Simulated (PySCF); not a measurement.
C3H8O2Si.
Atom-mapped SMILES: `[CH2:1]1[CH2:2][O:3][SiH2:4][O:5][CH2:6]1` (hydrogens: H7, H8 on C1; H9, H10 on C2; H11, H12 on Si4; H13, H14 on C6)

Method used: PBE0-D3(BJ)/def2-SVP geometry optimisation, gas phase in PySCF 2.14.0.

Problem. Give the optimised bond lengths and angles.

Solution. 
| bond | length (pm) | order |
| --- | --- | --- |
| C1–C2, C1–C6 | 152.4 | single |
| C2–O3, O5–C6 | 141.2 | single |
| O3–Si4, Si4–O5 | 166.4 | single |
| C1–H7, C1–H8 | 110.3 | single |
| C2–H9 and 3 like bonds | 110.6 | single |
| Si4–H11 | 149.5 | single |
| Si4–H12 | 148.2 | single |

Bonds in one row agree within 1 pm and their mean is given. Orders are formal, as drawn. A selection of angles:
| angle | degrees |
| --- | --- |
| C2–C1–C6 | 112.5 |
| C2–C1–H7 | 109.0 |
| H7–C1–H8 | 107.4 |
| C1–C2–O3 | 112.0 |
| C1–C2–H9 | 110.3 |
| O3–C2–H9 | 107.7 |
| O3–C2–H10 | 110.2 |
| H9–C2–H10 | 106.8 |
| C2–O3–Si4 | 118.8 |
| O3–Si4–O5 | 106.2 |
| O3–Si4–H11 | 110.1 |
| H11–Si4–H12 | 111.4 |

Dihedral angles: C6–C1–C2–O3 59° (synclinal); C1–C2–O3–Si4 -49° (synclinal); C2–O3–Si4–O5 35° (synclinal); O3–Si4–O5–C6 -35° (synclinal); Si4–O5–C6–C1 48° (synclinal); C2–C1–C6–O5 -59° (synclinal).

The 6-membered ring C1–C2–O3–Si4–O5–C6 has internal angles of 106.2° to 118.9° (sum 680°, against 720° for a flat polygon); it is puckered, 0.20 Å rms from its mean plane, widest ring torsion 59°. Si4 (oxygen-bound silicon) is tetrahedral (angles from 106.2° to 111.4°). Of the pairs four or more bonds apart, Si4···H7 is among the closest relative to their van der Waals radii: 3.33 Å, 101 % of the sum of Bondi's values. O3 (silyl ether oxygen) is bent (angle 118.8°).

Point group: Cs (tolerance 0.08 Å). No frequency check. The numbers are those of one conformer.

On one thread, AMD EPYC 9R45 (x86_64), shared host, this took 37 s wall and 0.50 GiB of memory at its peak. This is the geometry optimisation.
